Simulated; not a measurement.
Program: an electronic-structure code.

The input (input.yaml):

```yaml
crystal:
  periodic: [false, false, false]
  atoms:
    - { symbol: O, position_ang: [0.0268, 1.663015, 1.548206] }
    - { symbol: B, position_ang: [-0.470916, 0.829424, 0.610768] }
    - { symbol: C, position_ang: [0.226333, -0.564397, 0.379063] }
    - { symbol: C, position_ang: [0.245317, -0.979699, -1.075545] }
    - { symbol: Cl, position_ang: [1.095163, 0.254127, -2.071947] }
    - { symbol: H, position_ang: [-0.47739, 2.478426, 1.63042] }
    - { symbol: H, position_ang: [-1.471334, 1.141488, -0.009847] }
    - { symbol: H, position_ang: [-0.352935, -1.32002, 0.946587] }
    - { symbol: H, position_ang: [1.244405, -0.567936, 0.800475] }
    - { symbol: H, position_ang: [-0.769573, -1.061436, -1.490039] }
    - { symbol: H, position_ang: [0.769529, -1.929792, -1.247541] }
basis:
  gaussian: { orbitals: def2-SVP }
hamiltonian:
  xc: pbe0
  dispersion: d4
neb:
  order_check: false
  images: 7
  f_tol: 0.05
  max_iterations: 8
  final_atoms:
    - { symbol: O, position_ang: [-0.36916732, 1.91576591, 1.28783823] }
    - { symbol: B, position_ang: [-0.71663797, 0.86708352, 0.51692948] }
    - { symbol: C, position_ang: [0.13781112, -0.46065601, 0.40370087] }
    - { symbol: C, position_ang: [0.28290207, -0.92740412, -1.02956885] }
    - { symbol: Cl, position_ang: [1.09543494, 0.33337547, -2.02035353] }
    - { symbol: H, position_ang: [0.48393709, 1.80115947, 1.72171136] }
    - { symbol: H, position_ang: [-1.77206239, 0.9723433, -0.07137737] }
    - { symbol: H, position_ang: [-0.40403338, -1.2468327, 0.96561976] }
    - { symbol: H, position_ang: [1.13375754, -0.36801703, 0.87142823] }
    - { symbol: H, position_ang: [-0.69555697, -1.10524992, -1.49712024] }
    - { symbol: H, position_ang: [0.88901427, -1.83836789, -1.12820794] }
  initial_path: idpp
  optimiser: quickmin
```

Run as:

```bash
$ dft run input.yaml --threads 2 --pin off --max-ram 3072MiB --backend cpu --events-out ev --progress --plain --runs-dir out
```

Q: What happens when this is run?

A: The input was rejected before any iteration.

```
Error: YAML parse error: error: line 38 column 14: unknown variant `quickmin`, expected one of quadratic_models, fire, lbfgs
  --> <input>:38:14
   |
36 |     - { symbol: H, position_ang: [0.88901427, -1.83836789, -1.12820794] }
37 |   initial_path: idpp
38 |   optimiser: quickmin
   |              ^ unknown variant `quickmin`, expected one of quadratic_models, fire, lbfgs
```

Run time: the PBE0-D4/def2-SVP path search behind this (11 atoms in its input) lasted 0.03 s of wall time on 2 threads of Arm Neoverse V1. The host was shared, and the program was a development build.
